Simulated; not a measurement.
Highest harmonic wavenumber: PBE against PBE0 for 8 species with C–H bonds (cm⁻¹; each level at its own relaxed geometries; where no basis is named, def2-TZVP; DFT functionals carry a dispersion term only where D3 is named).

```tsv
species	quantity	PBE	PBE0	PBE − PBE0
Al(Me)3, singlet	highest mode	3045	3124	-80
[Al(Me)Cl]+ (SMILES [CH3][Al+][Cl]), singlet	highest mode	3072	3150	-78
Si(Me)2 (SMILES C[Si]C), singlet	highest mode	3055	3138	-83
Si(Me)4 (SMILES C[Si](C)(C)C), singlet	highest mode	3045	3126	-81
Al(Me)F2, singlet	highest mode	3073	3150	-77
Ga(Me)3 (SMILES [CH3][Ga]([CH3])[CH3]), singlet	highest mode	3064	3142	-78
Si(Me)2Cl2 (SMILES C[Si](C)(Cl)Cl), singlet	highest mode	3071	3150	-80
Si(Me)Cl3, singlet	highest mode	3073	3154	-80
```

Over these rows PBE lies above PBE0 in 0 and below it in 8. Mean signed difference -79.7 cm⁻¹ (median -79.7), mean absolute 79.7 cm⁻¹. Range: -83 (Si(Me)2 (SMILES C[Si]C), singlet) to -77 (Al(Me)F2, singlet); nearest: Al(Me)F2, singlet.

Modes are matched by rank, not by symmetry. PBE0 is itself an approximate functional, so these are differences between two approximations. How the rows were picked: each rests on the lowest structure that PBE0 found for a species, here main-group singlets alone with hydrogen on one element at most, and only if it has the bonds drawn (isomer and cluster sets apart). 9 such values of this class stand on points that pass the checks (modes over 15 cm⁻¹, clear bonding, no singlet with degenerate open orbitals and, where defined, T1 under 0.022 for singlets or 0.03 for open shells and <S²> within 0.1 of the pure value); species with a large T1 in CCSD(T) are not taken. For 8 of them PBE reaches like points (same bonds, angles within 12°, torsions within 30°, angle sums at three-coordinate atoms within 8°) that pass too; the other 1 are left out, so the spread may be understated. All of them are shown. Differences are taken before rounding.
